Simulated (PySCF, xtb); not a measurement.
C3H4N2, SMILES c1[nH]ccn1.

xtb with GFN2-xTB at its own geometry gives an orbital gap of 4.71 eV and a dipole moment of 3.87 D.

Geometry: r2SCAN-D4/def2-SVP.

### Question
What does ωB97X/def2-TZVP in PySCF give? (Estimate from the structure and the level; the computed values follow.)

### Answer
gap 11.72 eV (levels -8.93 and 2.80 eV), dipole 3.86 D.
